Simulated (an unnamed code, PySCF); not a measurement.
Stretching the B1–H2 bond in BFH4O (SMILES BF.O) (multiplicity 1 held, fragments rigid). Energies count from the point at 1.201 Å.
Geometry at that point (charge 0, multiplicity 1):
```xyz
7

B     -0.6971     0.2421     0.1535
H     -0.9335     0.3911     1.3210
H     -1.5498    -0.1785    -0.5795
F      0.1568     1.1684    -0.4011
O      0.3463    -1.1962     0.2463
H      1.1241    -0.9713     0.7764
H      0.6629    -1.3976    -0.6458
```

U- levels take the lowest unrestricted solution at each point, which mixes spins at long bonds. Active spaces are followed from a long bond inwards. Curves can end on different states.

Cores are frozen in the correlated methods. Rows in 3-21G, 6-31G* carry no dispersion term and start afresh at each structure (6-31G* with six Cartesian d functions). MP2/6-31G* freezes PySCF's default core.

Run with the unnamed code with Gaussian orbitals; PySCF for 3-21G rows, 6-31G* rows. Each number belongs to the level named beside it.

Other levels give for the energy at R = 3.842 Å: U-PBE/cc-pVTZ 438.1; U-B3LYP/cc-pVTZ 454.2; U-wB97X-V/cc-pVTZ 465.9; FIC-MRCISD+Q on CASSCF(2,2)/cc-pVTZ 460.0 kJ/mol.

### Question
What do these common cheap choices give for the same quantity: R-HF/3-21G, R-HF/6-31G*, U-HF/6-31G*, R-MP2/6-31G*?

### Answer
R-HF/3-21G 760.9; R-HF/6-31G* 742.2; U-HF/6-31G* 384.5; R-MP2/6-31G* 597.0 kJ/mol. They span 384.5 to 760.9 kJ/mol.

Doubts at one or more of the structures used: a restricted determinant that unrestricted orbitals would lower (R-HF/3-21G, R-HF/6-31G*, R-MP2/6-31G*); a spin-contaminated determinant (U-HF/6-31G*, U-PBE/cc-pVTZ, U-B3LYP/cc-pVTZ, U-wB97X-V/cc-pVTZ).
